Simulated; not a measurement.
`C[O][Ga]([OH])[SH]` + `C[N](C)[In]([F])[SH]` → `C[N](C)[Ga]([OH])[SH]` + `C[O][In]([F])[SH]`  (redistribution)

Calculated with an electronic-structure code (gas phase, PBE0-D4/def2-TZVP geometries, no zero-point term in ΔE). CBS: MP2 limit from def2 TZ/QZ plus the TZ coupled-cluster correction, frozen cores. DFT in def2-TZVPP. B3LYP here is the variant with VWN-RPA as its local correlation; programs differ in this. def2 core potentials past Kr. For Ga, In outer-core shells are correlated without core-valence functions, which leaves a few kJ/mol of doubt a bond. Scalar relativity is left out up to krypton. Each species was taken in one conformer, which may not be the lowest.

| level | ΔE (kJ/mol) |
| --- | --- |
| PBE0-D4 | 6.5 |
| B3LYP-D4 | 5.5 |
| ωB97M-V | 7.2 |
| r2SCAN | 6.3 |
| PBE0 | 7.4 |
| CCSD/def2-TZVPP | 9.3 |
| CCSD(T)/def2-TZVPP | 8.8 |
| HF/def2-QZVPP | 9.5 |

(1) What does CCSD(T)/CBS give? (An estimate is asked.)

Largest T1 diagnostic among the species: 0.016.

Answers

(1) The calculation gave: +6.4 kJ/mol. The listed levels differ from it by 0.1, -0.9, 0.8, -0.1, 1.0, 2.9, 2.4, 3.1 kJ/mol.

CCSD(T)/CBS has its own doubt, a few kJ/mol and more with outer-core shells, so smaller differences from it don't rank the levels.

Wall times of runs on species here (9 to 14 atoms): PBE0-D4/def2-TZVPP single point (4 runs), 1.7 to 6 s each on 2 to 4 threads, plus one NVIDIA H100 GPU for 2 of the runs; PBE0-D4/def2-TZVP vibrational analysis, 2 min on 4 threads. They ran on AMD EPYC 7R13 or Intel Xeon at 2.8 GHz. The hosts and some GPUs were shared, and the program was a development build.
